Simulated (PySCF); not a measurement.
Isomers of C2H7BO. Gas-phase values, no solvent. One relaxed conformer stands for each flexible species; it need not be the lowest. Strings in code marks are SMILES.

The vertical ionisation energy (Delta-SCF) from two functionals at the same geometries (PBE0-D4/def2-TZVP), both in PySCF: PBE-D3(BJ)/def2-TZVP and PBE0-D4/def2-TZVP. Delta-SCF ions had no search for a lower state. 

| species | PBE-D3(BJ)/def2-TZVP (eV) |
|---|---|
| `B[C@@H](C)O` | 9.89 |
| `CB(O)C` (C–B–O–H torsion 2°) | 10.29 |
| `CCBO` (C–C–B–O torsion 0°, C–B–O–H torsion 0°) | 10.25 |
| `CBOC` (C–B–O–C torsion 180°) | 10.28 |

Problem. What does PBE0-D4/def2-TZVP give for each?

Solution. 
- `B[C@@H](C)O`: 10.16
- `CB(O)C` (C–B–O–H torsion 2°): 10.65
- `CCBO` (C–C–B–O torsion 0°, C–B–O–H torsion 0°): 10.65
- `CBOC` (C–B–O–C torsion 180°): 10.67
Over these rows, drawn at random from the members with no instability flagged (it was tested for open shells, ions and some series alone), PBE minus PBE0-D4: mean -0.36 eV, from -0.39 eV to -0.27 eV.
